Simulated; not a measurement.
The numbers below are computed, except where a source is named.
Coulomb parameter of the 5f shell of the plutonium ion Pu2+ in the model configuration [Rn] 5f4.5 7s1.5, as a second difference U = [E(n + 0.5) + E(n - 0.5) - 2 E(n)] / (0.5)^2 with all orbitals relaxed. "Bare": the charge of the atom changes with n. "Screened": the 7s shell takes up the change at fixed total charge, which measures U(5f,5f) + U(7s,7s) - 2 U(5f,7s). Level of theory: Dirac Kohn-Sham, LDA (Slater exchange, Perdew-Wang correlation), spin-unpolarised, spherical densities, point nucleus; open shells are shared between the two j in proportion to 2j + 1 (a radial shooting solver on a logarithmic mesh with Libxc functionals).

case              configuration  E - E(n) (eV)
start          [Rn] 5f4.5 7s1.5          0.000
bare +0.5        [Rn] 5f5 7s1.5         -9.802
bare -0.5        [Rn] 5f4 7s1.5         13.159
screened +0.5      [Rn] 5f5 7s1         -2.314
screened -0.5      [Rn] 5f4 7s2          3.294

U(bare) = 13.427 eV, U(screened by 7s) = 3.920 eV.

Timing: 5 timed runs behind this took 0.17 to 0.18 s of wall time each (median 0.17 s), on one thread (processor not recorded).
